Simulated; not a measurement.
Pulling on the Br1–F2 bond in BrF (multiplicity 1 held). Energies count from the point at 1.774 Å.


```csv
level,energy at R = 7.097 Å (eV)
R-HF/cc-pVTZ,8.534
U-HF/cc-pVTZ,0.374
R-PBE/cc-pVTZ,4.389
U-PBE/cc-pVTZ,3.079
R-r2SCAN/cc-pVTZ,4.755
U-r2SCAN/cc-pVTZ,2.705
R-B3LYP/cc-pVTZ,5.150
U-B3LYP/cc-pVTZ,2.646
R-wB97X-V/cc-pVTZ,7.185
U-wB97X-V/cc-pVTZ,2.683
U-MP2/cc-pVTZ,2.714
U-SCS-MP2/cc-pVTZ,2.568
U-CCSD/cc-pVTZ,2.262
R-CCSD(T)/cc-pVTZ,1.029
U-CCSD(T)/cc-pVTZ,2.455
R-CCSDT/cc-pVTZ,2.520
R-CCSDT(Q)/cc-pVTZ,2.393
"CASSCF(14,8)/cc-pVTZ",1.640
"SC-NEVPT2 on CASSCF(14,8)/cc-pVTZ",2.628
"FIC-NEVPT4(SD) on CASSCF(14,8)/cc-pVTZ",2.418
"FIC-MRCISD on CASSCF(14,8)/cc-pVTZ",2.289
"FIC-MRCISD+Q on CASSCF(14,8)/cc-pVTZ",2.376
```

The rows run from 0.374 (U-HF/cc-pVTZ) to 8.534 eV (R-HF/cc-pVTZ). The 4 U-functionals in cc-pVTZ without D3 or D4 span 0.433, from U-B3LYP to U-PBE. R-CCSD(T) ends at 1.029 eV, far below U-CCSD(T) (2.455) and FIC-MRCISD+Q (2.376): this is a failure of the method on a closed-shell reference at a broken bond, not the bond's true energy.

R- and RO- levels are restricted; in cc, def2 and unpolarised 6-31G sets they are followed outwards from rest. U- levels take the lowest unrestricted solution at each point, which mixes spins at long bonds. Active spaces are followed from rest. Curves can end on different states.

Correlated levels freeze the cores. Filled d and f shells under p-block atoms count as core.

Doubts at one or more of the structures used: a restricted determinant that unrestricted orbitals would lower (R-HF/cc-pVTZ, R-PBE/cc-pVTZ, R-r2SCAN/cc-pVTZ, R-B3LYP/cc-pVTZ, R-wB97X-V/cc-pVTZ, R-CCSD(T)/cc-pVTZ, R-CCSDT/cc-pVTZ, R-CCSDT(Q)/cc-pVTZ); a spin-contaminated determinant (U-HF/cc-pVTZ, U-PBE/cc-pVTZ, U-r2SCAN/cc-pVTZ, U-B3LYP/cc-pVTZ, U-wB97X-V/cc-pVTZ, U-MP2/cc-pVTZ, U-SCS-MP2/cc-pVTZ, U-CCSD/cc-pVTZ, U-CCSD(T)/cc-pVTZ); other coupled-cluster roots lie near (R-CCSD(T)/cc-pVTZ, R-CCSDT/cc-pVTZ, R-CCSDT(Q)/cc-pVTZ); T1 above 0.05 (R-CCSD(T)/cc-pVTZ, R-CCSDT/cc-pVTZ, R-CCSDT(Q)/cc-pVTZ).

Run with an electronic-structure code. Each number belongs to the level named beside it.
